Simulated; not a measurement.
Program: an electronic-structure code. Geometries: PBE0-D4/def2-TZVP. ΔE: electronic, gas phase. CCSD(T)/CBS is the MP2 limit (def2-TZVPP, def2-QZVPP) plus CCSD(T) − MP2 in def2-TZVPP, frozen cores. This one scheme is used for every species. DFT in def2-TZVPP. For Br outer-core shells are correlated without core-valence functions, which leaves a few kJ/mol of doubt a bond. Scalar relativity is left out up to krypton. One conformer a species, not always the lowest.

`BO[SiH2]Br` + `C=O` → `O=C[SiH2]Br` + `BO`  (formal exchange of groups at the Si–O bond)

CCSD(T)/CBS gives +108.2 kJ/mol.

Task: Another level gave +105.8 kJ/mol. Which?
A. revPBE/def2-TZVPP
B. LC-ωPBE/def2-TZVPP
C. HF/def2-TZVPP
D. ωB97X-V/def2-TZVPP

Result: D. ωB97X-V 105.8, revPBE 84.9, LC-ωPBE 101.5, HF/def2-TZVPP 128.9 kJ/mol.

Largest T1 diagnostic among the species: 0.015.

From PBE to PBE0 (25 % exact exchange), in def2-TZVPP and without D4, ΔE moves by +10.1 kJ/mol. At CCSD(T), def2-SVP lies −11.6 kJ/mol from the extrapolated value and def2-TZVPP +0.3 kJ/mol.

CCSD(T)/CBS has its own doubt, a few kJ/mol and more with outer-core shells, so smaller differences from it don't rank the levels.

Wall-clock times of runs on species here (4 to 8 atoms): PBE0-D4/def2-TZVPP single point (4 runs), 0.35 to 3.4 s each; PBE0-D4/def2-TZVP vibrational analysis (4 runs), 4 s to 1.7 min each. They ran on 2 to 4 threads of Arm Neoverse V2 (where recorded). Some hosts were shared, so the times are rough. The program was a development build.
